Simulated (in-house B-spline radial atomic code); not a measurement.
Whole-atom quantities along the 71-electron series, configuration [Xe] 4f14 5d3. Computed with a radial B-spline atomic code at the basis-set limit: non-relativistic Hartree-Fock, average of the configuration, point nuclei.

This level leaves out relativity, spin-orbit splitting included, which matters for heavy ions.

| ion | Z | E/Z² (Eh) | Σ<r²> (bohr²) | n(0)/Z³ (bohr⁻³) | Lamb diamagnetic shielding (ppm) | repulsion over attraction |
| --- | --- | --- | --- | --- | --- | --- |
| Ta2+ | 73 | -2.7771 | 41.629 | 0.71531 | 8563.36 | 0.15956 |
| W3+ | 74 | -2.7914 | 36.51 | 0.7157 | 8716.85 | 0.15873 |
| Re4+ | 75 | -2.8056 | 32.792 | 0.71608 | 8869.78 | 0.15782 |
| Os5+ | 76 | -2.8195 | 29.862 | 0.71646 | 9022.31 | 0.15686 |
| Ir6+ | 77 | ? | ? | ? | ? | ? |
| Pt7+ | 78 | -2.8466 | 25.404 | 0.7172 | 9326.48 | 0.15482 |
| Au8+ | 79 | -2.8599 | 23.641 | 0.71756 | 9478.23 | 0.15377 |
| Hg9+ | 80 | -2.873 | 22.097 | 0.71791 | 9629.8 | 0.15269 |
| Tl10+ | 81 | -2.8858 | 20.731 | 0.71826 | 9781.22 | 0.15161 |
| Pb11+ | 82 | -2.8984 | 19.512 | 0.7186 | 9932.51 | 0.15052 |
| Bi12+ | 83 | ? | ? | ? | ? | ? |
| Po13+ | 84 | -2.9231 | 17.423 | 0.71927 | 10234.8 | 0.14831 |
| At14+ | 85 | ? | ? | ? | ? | ? |
| Rn15+ | 86 | -2.9469 | 15.696 | 0.71992 | 10536.6 | 0.14611 |
| Fr16+ | 87 | -2.9585 | 14.939 | 0.72023 | 10687.5 | 0.14501 |
| Ra17+ | 88 | -2.97 | 14.242 | 0.72054 | 10838.2 | 0.14391 |
| Ac18+ | 89 | -2.9812 | 13.597 | 0.72085 | 10988.9 | 0.14282 |

Question: Fill in the row of Ir6+.

Answer: E/Z² (Eh): -2.8332; Σ<r²> (bohr²): 27.448; n(0)/Z³ (bohr⁻³): 0.71683; Lamb diamagnetic shielding (ppm): 9174.52; repulsion over attraction: 0.15585.

Question: Fill in the row of Bi12+.

Answer: E/Z² (Eh): -2.9108; Σ<r²> (bohr²): 18.415; n(0)/Z³ (bohr⁻³): 0.71894; Lamb diamagnetic shielding (ppm): 10083.7; repulsion over attraction: 0.14942.

Question: Fill in the row of At14+.

Answer: E/Z² (Eh): -2.9351; Σ<r²> (bohr²): 16.521; n(0)/Z³ (bohr⁻³): 0.71959; Lamb diamagnetic shielding (ppm): 10385.7; repulsion over attraction: 0.14721.

Question: With what power of Z does the column «Σ<r²> (bohr²)» change over this range?

Answer: A fit of the logarithm of its size against log Z from Z = 73 to 89 has slope -5.42. Unscreened non-relativistic hydrogenic orbitals would give -2.

Cost: 17 timed runs behind this took 0.07 to 0.26 s of wall time each (median 0.12 s), on one thread (processor not recorded).
